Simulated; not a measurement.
`C[CH2][Zn][CH3]` + `[CH3][SbH][OH]` → `CC[O][SbH][CH3]` + `[CH3][ZnH]`  (substitution at a C–Zn bond)

Calculated with an electronic-structure code (gas phase, PBE0-D4/def2-TZVP geometries, no zero-point term in ΔE). CBS: MP2 limit from def2 TZ/QZ plus the TZ coupled-cluster correction, frozen cores. Functionals use def2-TZVPP. def2 core potentials past Kr. For Sb outer-core shells are correlated without core-valence functions, which leaves a few kJ/mol of doubt a bond. Scalar relativity is left out up to krypton. One conformer a species, not always the lowest.

Problem. Is it downhill or uphill in electronic energy at CCSD(T)/CBS, and by how much? (An estimate is asked.)

Solution. The program gave: Uphill: ΔE = +51.9 kJ/mol.

Problem. What do these levels give: ωB97X-V, PBE, CCSD/def2-TZVPP, HF/CBS(def2), MP2/CBS(def2), CCSD/CBS(def2)? (Estimate.)

Solution. The program gave: ωB97X-V 40.4, PBE 54.2, CCSD/def2-TZVPP 45.7, HF/CBS(def2) 32.7, MP2/CBS(def2) 60.8, CCSD/CBS(def2) 51.1 kJ/mol.

Largest T1 diagnostic among the species: 0.014.

In def2-TZVPP, CCSD(T) changes the Hartree–Fock value by +14.7 kJ/mol (the triples alone add +0.7 kJ/mol) and MP2 changes it by +23.7 kJ/mol. The D4 term adds −9.3 kJ/mol with B3LYP and −5.4 kJ/mol with PBE0; it sums over pairs of atoms, weighted by their polarisabilities, and B3LYP, whose exchange is more repulsive, gets the larger term.

B3LYP here is the variant with VWN-RPA as its local correlation; programs differ in this.

Wall times of runs on species here (6 to 14 atoms): PBE0-D4/def2-TZVPP single point (4 runs), 1 to 11 s each on 2 to 4 threads, plus one NVIDIA H100 GPU for one of the runs; PBE0-D4/def2-TZVP vibrational analysis (3 runs), 20 to 99 s each on 2 to 4 threads, plus one NVIDIA H100 GPU for one of the runs. They ran on AMD EPYC 7R13 or Arm Neoverse V2. The hosts and some GPUs were shared, so the times are rough. The program was a development build.
